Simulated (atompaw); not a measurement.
# PBE PAW (atompaw) dataset for phosphorus, scalar-relativistic all-electron reference.

```json
{
 "Element": "P",
 "Generator": "atompaw 4.2.0.5",
 "Type": "PAW",
 "Functional": "PBE",
 "Relativity": "scalar-relativistic",
 "Frozen core": "[Ne]",
 "Valence charge": "5",
 "Reference configuration": "3s2 3p1 (charge +2)",
 "Partial waves": "3s (bound): rc 1.20 bohr; 3s channel at -2.15 Ry: rc 1.25 bohr; 3p (bound): rc 1.25 bohr; 3p channel at -1.4 Ry: rc 1.25 bohr",
 "Local potential": "vpsmatchnc scheme with l = 2 at 0 Ry, radius 1.20 bohr",
 "Core correction": "smooth core density matched at 0.65 bohr",
 "Augmentation charge": "sinc compensation charge, radius 1.15 bohr; PAW radius 1.25 bohr; waves and projectors: custom rrkj gramschmidtortho"
}
```

**Question.** Does this generation succeed?

**Answer.** No. atompaw 4.2.0.5 stopped with "atompaw: The overlap operator has at least one negative eigenvalue!": the overlap operator built from these waves and projectors is not positive definite.

Run time: the atompaw run behind this lasted 0.39 s of wall time on one thread (processor not recorded).
